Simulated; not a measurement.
Program: an electronic-structure code.

Input:

```yaml
crystal:
  periodic: [false, false, false]
  atoms:
    - { symbol: "N", position_ang: [-0.997628, 0.153174, 2.050748] }
    - { symbol: C, position_ang: [-0.90646, 0.334088, 0.710353] }
    - { symbol: "N", position_ang: [0.112885, 0.120814, -0.053546] }
    - { symbol: Ge, position_ang: [0.354051, 0.203002, -2.186481] }
    - { symbol: O, position_ang: [1.742177, -1.034589, -1.994687] }
    - { symbol: H, position_ang: [-1.875002, 0.325209, 2.538112] }
    - { symbol: H, position_ang: [-0.207819, -0.19027, 2.597731] }
    - { symbol: H, position_ang: [-1.828665, 0.717959, 0.230918] }
    - { symbol: H, position_ang: [0.964362, -0.279667, 0.369932] }
    - { symbol: H, position_ang: [1.320305, 1.477272, -1.927237] }
    - { symbol: H, position_ang: [1.387194, -1.883992, -2.315244] }
basis:
  gaussian: { orbitals: def2-SVP }
hamiltonian:
  xc: pbe
  dispersion: d4
neb:
  order_check: false
  images: 5
  f_tol: 0.03
  max_iterations: 8
  max_displacement: 0.02
  optimiser: lbfgs
  final_atoms:
    - { symbol: "N", position_ang: [-1.06762909, 0.57535375, 1.42177807] }
    - { symbol: C, position_ang: [-0.31439433, 0.08858818, 0.42872647] }
    - { symbol: "N", position_ang: [0.6728631, -0.76281428, 0.64454672] }
    - { symbol: Ge, position_ang: [-0.59006542, 0.47597596, -1.61870352] }
    - { symbol: O, position_ang: [1.02568949, -0.54633013, -1.90041427] }
    - { symbol: H, position_ang: [-1.81326322, 1.23586334, 1.20317444] }
    - { symbol: H, position_ang: [-0.91754207, 0.35942343, 2.41218562] }
    - { symbol: H, position_ang: [1.16854426, -0.99453481, -0.26648484] }
    - { symbol: H, position_ang: [0.97053767, -1.10350999, 1.56398922] }
    - { symbol: H, position_ang: [0.15916508, 1.88553964, -1.36693424] }
    - { symbol: H, position_ang: [6.77149453, 4.7294449, 3.49873532] }
  initial_path: idpp
```

Run as:

```bash
$ dft run input.yaml --threads 2 --pin off --max-ram 3072MiB --backend cpu --events-out ev --progress --plain --runs-dir out
```

Task: Is this a sound run?

Result: One atom of the last end point was typed 6 Å (or 6 cell lengths) along each axis away from where it belongs. The program accepted the input, but its numbers aren't properties of this system. The run was cut off at its time limit.

```
NEB end point (image 0): max|allowed force component| = 1.583e-2 eV/Å (the criterion of neb.relax_end_points is 1.000e-2)
WARN: NEB end point (image 6): max|allowed force component| = 2.474e0 eV/Å (the criterion of neb.relax_end_points is 1.000e-2). That is over neb.f_tol: it is no minimum, so the barrier can be far off. Relax it first
NEB iter   1: max|band force component| = 4.360e0 eV/Å  barrier→ = 10.5098 eV  barrier← = 4.6997 eV  Δτ_max = 0.0200 Å  (1086 SCF iters)
NEB iter   2: max|band force component| = 4.140e0 eV/Å  barrier→ = 10.3153 eV  barrier← = 4.5052 eV  Δτ_max = 0.0200 Å  (396 SCF iters)
NEB iter   3: max|band force component| = 4.174e0 eV/Å  barrier→ = 10.1605 eV  barrier← = 4.3504 eV  Δτ_max = 0.0200 Å  (394 SCF iters)
NEB iter   4: max|band force component| = 4.161e0 eV/Å  barrier→ = 10.0048 eV  barrier← = 4.1947 eV  Δτ_max = 0.0200 Å  (390 SCF iters)
Error: SIGTERM received: run cancelled behind 524 evaluations of the mean field
```

Timing: the PBE-D4/def2-SVP path search behind this (11 atoms in its input) was stopped at its time limit after 90 s of wall time on 2 threads of AMD EPYC 7R43 (Zen 3), with a peak memory of 0.25 GiB. The host was shared with other jobs. The program was a development build.
